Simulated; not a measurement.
The americium ion Am+, 94 electrons, occupied as [Rn] 5f7 7s1.

Calculated with a radial shooting solver on a logarithmic mesh with Libxc functionals: Dirac Kohn-Sham, BLYP, spin-unpolarised, spherical densities, point nucleus; open shells fill j = l - 1/2 first.

Energy parts (eV):
total: -830550.75
kinetic: 1039023.13
electron-nucleus: -2163494.54
Hartree: 307793.82
exchange-correlation: -13873.16

Orbitals (lengths in bohr, moments of r in powers of bohr; <r^-3> diverges for s and p1/2):
orbital  occ.  eigenvalue (eV)  <r^-3>  small-component weight
1s1/2       2        -125352.1       -                1.38e-01
2s1/2       2        -23701.36       -                3.27e-02
2p1/2       2        -22869.84       -                3.28e-02
2p3/2       4        -18369.71   39740                2.73e-02
3s1/2       2        -6046.710       -                1.13e-02
3p1/2       2        -5670.318       -                1.12e-02
3p3/2       4        -4624.546    9995                9.60e-03
3d3/2       4        -4039.292    1785                9.50e-03
3d5/2       6        -3831.239    1347                9.10e-03
4s1/2       2        -1572.093       -                4.14e-03
4p1/2       2        -1401.228       -                4.03e-03
4p3/2       4        -1124.145    2684                3.41e-03
4d3/2       4        -855.4177   452.9                3.20e-03
4d5/2       6        -805.0687   332.3                3.05e-03
4f5/2       6        -451.3068   83.70                2.71e-03
4f7/2       8        -437.8259   77.99                2.65e-03
5s1/2       2        -356.9019       -                1.37e-03
5p1/2       2        -289.0459       -                1.27e-03
5p3/2       4        -220.8775   657.0                1.05e-03
5d3/2       4        -122.1630   92.84                8.48e-04
5d5/2       6        -112.0423   66.96                7.99e-04
5f5/2       6          -8.8222   7.562                3.63e-04
5f7/2       1          -7.6800   6.737                3.41e-04
6s1/2       2         -56.4551       -                3.28e-04
6p1/2       2         -36.9036       -                2.58e-04
6p3/2       4         -26.3459   95.16                1.87e-04
7s1/2       1          -9.0587       -                4.30e-05

The highest occupied level is 5f7/2 at -7.680 eV. The density falls to 0.001 e/bohr^3 at r = 4.55 bohr.

Run time: the run behind this needed 0.3 s on one thread (processor not recorded).
